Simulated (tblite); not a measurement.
Compound: C5H7Cl3.
Numbering: `[CH2:1]=[C:2]([CH3:3])[CH2:4][C:5]([Cl:6])([Cl:7])[Cl:8]` (hydrogens: H9, H10 on C1; H11, H12, H13 on C3; H14, H15 on C4)

Computed with GFN2-xTB (tblite), gas phase: Langevin dynamics at 400 K from the optimised GFN2-xTB geometry, time step 0.5 fs, friction 0.01 fs⁻¹, 2000 steps. The instantaneous temperature is 2·E(kin)/(3Nk) with all 3N coordinates.

| t (fs) | T (K) | E(pot) above start (eV) | C1=C2 (Å) | C2–C3 (Å) | C2–C4 (Å) | C4–C5 (Å) | C5–Cl6 (Å) | C1–H9 (Å) | C1–C2–C4–C5 (°) |
| --- | --- | --- | --- | --- | --- | --- | --- | --- | --- |
| 0 | 319 | 0.000 | 1.323 | 1.496 | 1.511 | 1.523 | 1.776 | 1.076 | 104 |
| 25 | 194 | 0.318 | 1.342 | 1.523 | 1.539 | 1.523 | 1.756 | 1.067 | 114 |
| 50 | 256 | 0.382 | 1.306 | 1.484 | 1.469 | 1.523 | 1.809 | 1.120 | 112 |
| 75 | 156 | 0.523 | 1.318 | 1.534 | 1.516 | 1.602 | 1.756 | 1.064 | 108 |
| 100 | 174 | 0.405 | 1.331 | 1.508 | 1.502 | 1.512 | 1.808 | 1.069 | 107 |
| 125 | 271 | 0.434 | 1.326 | 1.513 | 1.488 | 1.515 | 1.775 | 1.073 | 106 |
| 150 | 242 | 0.504 | 1.319 | 1.543 | 1.501 | 1.527 | 1.798 | 1.065 | 100 |
| 175 | 296 | 0.456 | 1.341 | 1.488 | 1.463 | 1.567 | 1.705 | 1.098 | 109 |
| 200 | 270 | 0.569 | 1.349 | 1.529 | 1.496 | 1.597 | 1.853 | 1.085 | 105 |
| 225 | 249 | 0.571 | 1.310 | 1.508 | 1.526 | 1.470 | 1.768 | 1.045 | 97 |
| 250 | 287 | 0.478 | 1.327 | 1.462 | 1.480 | 1.510 | 1.823 | 1.103 | 105 |
| 275 | 322 | 0.512 | 1.324 | 1.513 | 1.485 | 1.624 | 1.744 | 1.084 | 107 |
| 300 | 279 | 0.623 | 1.333 | 1.513 | 1.515 | 1.564 | 1.733 | 1.030 | 113 |
| 325 | 414 | 0.395 | 1.321 | 1.467 | 1.518 | 1.542 | 1.752 | 1.093 | 95 |
| 350 | 273 | 0.633 | 1.326 | 1.508 | 1.563 | 1.453 | 1.857 | 1.106 | 98 |
| 375 | 393 | 0.514 | 1.349 | 1.466 | 1.538 | 1.499 | 1.731 | 1.031 | 97 |
| 400 | 387 | 0.599 | 1.295 | 1.459 | 1.559 | 1.592 | 1.823 | 1.073 | 94 |
| 425 | 522 | 0.482 | 1.292 | 1.509 | 1.572 | 1.555 | 1.761 | 1.111 | 92 |
| 450 | 286 | 0.730 | 1.346 | 1.507 | 1.547 | 1.468 | 1.769 | 1.068 | 87 |
| 475 | 401 | 0.420 | 1.329 | 1.484 | 1.488 | 1.487 | 1.821 | 1.059 | 92 |
| 500 | 305 | 0.749 | 1.299 | 1.516 | 1.536 | 1.587 | 1.705 | 1.111 | 98 |
| 525 | 396 | 0.514 | 1.304 | 1.524 | 1.537 | 1.584 | 1.804 | 1.072 | 111 |
| 550 | 349 | 0.617 | 1.356 | 1.481 | 1.524 | 1.474 | 1.781 | 1.051 | 113 |
| 575 | 356 | 0.453 | 1.370 | 1.514 | 1.533 | 1.506 | 1.803 | 1.110 | 118 |
| 600 | 345 | 0.525 | 1.307 | 1.518 | 1.485 | 1.525 | 1.839 | 1.095 | 123 |
| 625 | 536 | 0.418 | 1.300 | 1.529 | 1.508 | 1.518 | 1.718 | 1.062 | 110 |
| 650 | 394 | 0.412 | 1.334 | 1.461 | 1.508 | 1.461 | 1.845 | 1.050 | 102 |
| 675 | 387 | 0.525 | 1.360 | 1.483 | 1.511 | 1.572 | 1.757 | 1.124 | 83 |
| 700 | 367 | 0.471 | 1.316 | 1.488 | 1.546 | 1.566 | 1.707 | 1.057 | 85 |
| 725 | 276 | 0.464 | 1.308 | 1.486 | 1.489 | 1.518 | 1.819 | 1.106 | 85 |
| 750 | 419 | 0.545 | 1.340 | 1.479 | 1.560 | 1.519 | 1.750 | 1.125 | 80 |
| 775 | 377 | 0.676 | 1.343 | 1.450 | 1.582 | 1.566 | 1.767 | 1.026 | 88 |
| 800 | 385 | 0.509 | 1.308 | 1.492 | 1.542 | 1.525 | 1.772 | 1.128 | 78 |
| 825 | 363 | 0.560 | 1.333 | 1.493 | 1.565 | 1.503 | 1.828 | 1.097 | 93 |
| 850 | 418 | 0.674 | 1.341 | 1.450 | 1.489 | 1.535 | 1.794 | 1.002 | 98 |
| 875 | 457 | 0.702 | 1.327 | 1.552 | 1.520 | 1.609 | 1.762 | 1.158 | 89 |
| 900 | 425 | 0.808 | 1.332 | 1.565 | 1.452 | 1.538 | 1.825 | 1.102 | 107 |
| 925 | 259 | 0.960 | 1.365 | 1.578 | 1.453 | 1.507 | 1.693 | 1.001 | 99 |
| 950 | 478 | 0.662 | 1.325 | 1.577 | 1.476 | 1.472 | 1.896 | 1.112 | 92 |
| 975 | 394 | 0.585 | 1.300 | 1.518 | 1.494 | 1.567 | 1.732 | 1.126 | 92 |
| 1000 | 344 | 0.575 | 1.315 | 1.521 | 1.538 | 1.602 | 1.789 | 1.030 | 104 |

Question: From 500 fs on, how do temperature and potential energy compare with equipartition?

Answer: The mean temperature of these 21 frames is 382 K against the target 400 K, and the mean potential energy 0.59 eV against 39 × kT/2 = 0.67 eV for 39 classical harmonic modes. For 15 atoms in a canonical ensemble the temperature itself scatters by T·√(2/(3N)) = 84 K; here its standard deviation is 62 K. The whole run lasts only 10 friction times of 100 fs, so these averages carry a wide statistical error.

Question: What are the kinetic and total energies of the listed frame with the highest potential energy?

Answer: The one at 925 fs, 0.960 eV above the start. Its kinetic energy is 3NkT/2 = 0.503 eV at 259 K, so the sum is 1.46 eV; over the listed frames the sum runs from 0.62 to 1.63 eV, since the thermostat adds and removes energy.

Question: How much do the listed bonds fluctuate from 500 fs on?

Answer: 
```json
{"bond": "C1=C2", "at the start (Å)": "1.323", "mean (Å)": "1.328", "standard deviation (Å)": "0.022"}
{"bond": "C2–C3", "at the start (Å)": "1.496", "mean (Å)": "1.508", "standard deviation (Å)": "0.037"}
{"bond": "C2–C4", "at the start (Å)": "1.511", "mean (Å)": "1.517", "standard deviation (Å)": "0.034"}
{"bond": "C4–C5", "at the start (Å)": "1.523", "mean (Å)": "1.536", "standard deviation (Å)": "0.041"}
{"bond": "C5–Cl6", "at the start (Å)": "1.776", "mean (Å)": "1.780", "standard deviation (Å)": "0.051"}
{"bond": "C1–H9", "at the start (Å)": "1.076", "mean (Å)": "1.083", "standard deviation (Å)": "0.043"}
```

The motion is classical and holds no zero-point motion.

The cost below is that of the whole dynamics run. The run took 16 s of wall time on one thread, Intel Xeon 6975P-C (x86_64), no GPU, on a shared host, and the process peaked at 0.18 GiB of memory.
